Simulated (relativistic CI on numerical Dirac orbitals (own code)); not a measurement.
Forbidden transitions in Db LXVIII

Computed by Dirac-Coulomb-Breit CI, separate exchange-only KLI orbitals for each configuration, model QED (radiative potential, 1s self-energy scaled to tabulated hydrogen-like ionisation energies), unscaled Slater integrals (own radial code, finite nucleus).

Configurations in the expansion (outside the closed core [Ar] 3d10): 4s2 4p6 4d2, 4s2 4p6 4d 4f, 4s2 4p5 4d3, 4s2 4p5 4d2 4f, 4s 4p6 4d3, 4s 4p6 4d2 4f, 4s2 4p6 4f 5s, 4s2 4p6 4d 5s, 4s2 4p6 4d 5p, 4s2 4p6 4f2, 4s2 4p5 4f3, 4s 4p6 4f3, 4s2 4p6 4f 5p, 4s2 4p5 4f2 5p, 4s 4p6 4f2 5p. Double excitations out of closed p, d and f shells are left out; levels of such configurations are missing from the list, as are those of other unlisted configurations, and high levels can miss mixing partners.

```tsv
λ vac (Å)	Lower	Upper	Type	A (s⁻¹)	gf	Branching (%)
30.830	4s2 4p6 4d2 1G_4 [6]	4s2 4p5 4d3 3H°_6 [57]	M2	1.63e+05	3.02e-07	2.9
43.467	4s2 4p6 4d2 3F_3 [3]	4s2 4p5 4d3 3H°_6 [21]	E3	5.15e+01	1.90e-10	36.6
93.728	4s2 4p6 4d2 3P_1 [5]	4s2 4p6 4d2 1S_0 [9]	M1	2.28e+07	3.00e-05	99.4
97.748	4s2 4p5 4d3 3G°_5 [19]	4s2 4p5 4d3 3H°_6 [57]	M1	1.64e+06	3.05e-05	29.3
98.181	4s2 4p5 4d3 3H°_6 [21]	4s2 4p5 4d3 3H°_6 [57]	M1	5.73e+05	1.08e-05	10.2
98.615	4s2 4p6 4d2 3F_3 [3]	4s2 4p6 4d2 1D_2 [8]	M1	2.43e+06	1.77e-05	13.0
99.808	4s2 4p6 4d2 3F_2 [1]	4s2 4p6 4d2 1G_4 [6]	E2	1.72e+04	2.31e-07	89.3
99.874	4s2 4p6 4d2 3F_2 [1]	4s2 4p6 4d2 3P_1 [5]	M1	9.16e+05	4.11e-06	10.6
102.11	4s2 4p6 4d2 3F_2 [1]	4s2 4p6 4d2 3P_2 [4]	M1	6.41e+06	5.01e-05	99.4
103.21	4s2 4p6 4d2 3F_3 [3]	4s2 4p6 4d2 3F_4 [7]	M1	1.38e+07	1.98e-04	76.2
103.49	4s2 4p5 4d3 5G°_5 [45]	4s2 4p5 4d3 3H°_6 [90]	M1	9.84e+06	2.05e-04	38.0
104.04	4s2 4p6 4d2 3P_2 [4]	4s2 4p6 4d2 1D_2 [8]	M1	1.11e+07	9.04e-05	59.7
105.86	4s2 4p5 4d3 3H°_6 [21]	4s2 4p5 4d3 3I°_7 [50]	M1	5.08e+06	1.28e-04	99.6
106.33	4s2 4p5 4d3 5G°_6 [47]	4s2 4p5 4d3 3H°_6 [90]	M1	1.02e+07	2.25e-04	39.5
106.47	4s2 4p6 4d2 3P_1 [5]	4s2 4p6 4d2 1D_2 [8]	M1	5.02e+06	4.26e-05	26.9
107.94	4s2 4p6 4d2 3F_2 [1]	4s2 4p6 4d2 3F_3 [3]	M1	1.40e+07	1.72e-04	99.9
108.89	4s2 4p5 4d3 1H°_5 [28]	4s2 4p5 4d3 3H°_6 [57]	M1	3.20e+06	7.38e-05	57.0
109.96	4s2 4p5 4d3 3G°_5 [19]	4s2 4p5 4d3 5G°_6 [47]	M1	2.72e+06	6.42e-05	19.9
110.51	4s2 4p5 4d3 3H°_6 [21]	4s2 4p5 4d3 5G°_6 [47]	M1	8.64e+06	2.06e-04	63.2
111.02	4s2 4p5 4d3 3I°_7 [50]	4s2 4p5 4d3 3H°_6 [90]	M1	1.10e+06	2.65e-05	4.3
111.91	4s2 4p5 4d3 3G°_5 [52]	4s2 4p5 4d3 3H°_6 [90]	M1	3.81e+06	9.29e-05	14.7
111.93	4s2 4p6 4d2 1G_4 [6]	4s2 4p6 4d2 3F_4 [7]	M1	4.27e+06	7.22e-05	23.6
114.16	4s2 4p6 4d2 3P_0 [2]	4s2 4p6 4d2 3P_1 [5]	M1	7.68e+06	4.50e-05	89.1
115.24	4s2 4p6 4d 4f 3H°_5 [41]	4s2 4p6 4d 4f 3H°_6 [83]	M1	8.06e+06	2.09e-04	89.4
122.21	4s2 4p5 4d3 3G°_5 [59]	4s2 4p5 4d3 3H°_6 [90]	M1	5.23e+05	1.52e-05	2.0
124.27	4s2 4p5 4d3 1H°_5 [28]	4s2 4p5 4d3 5G°_6 [47]	M1	2.27e+06	6.84e-05	16.6
128.88	4s2 4p5 4d2 4f 3I_7 [127]	4s2 4p5 4d2 4f 5K_8 [195]	M1	9.44e+06	3.99e-04	3.5
178.31	4s2 4p5 4d3 3G°_5 [59]	4s2 4p6 4d 4f 3H°_6 [83]	M1	3.71e+05	2.30e-05	4.1
224.65	4s2 4p5 4d3 1H°_5 [66]	4s2 4p6 4d 4f 3H°_6 [83]	M1	2.85e+05	2.81e-05	3.2
1324.5	4s2 4p6 4d2 3F_3 [3]	4s2 4p6 4d2 1G_4 [6]	M1	2.06e+03	4.89e-06	10.7
```

Terms are leading LS components. Brackets give the number of a level in order of energy, since labels repeat. The list gives strong lines, with weight on those to low levels, among the lowest 200 of 1718 levels, so that lines to higher ones, which can be the strongest, are missing. Levels whose partners in the same complex of configurations lie outside the list can be far off, and so can their lines. Rates are taken at the computed energies, electric ones in the length gauge.

At this charge energies of transitions that change n are usually good to better than 1 %, and those within a shell (Δn = 0) to a few per cent.

LS names give the leading component of a level, which can be under half, so a name can repeat, a term be missing and a line seem to break the LS rules.

Timing: the run behind this took 1.4 s (wall time) on one thread of Arm Neoverse V1. The host was shared with other jobs.
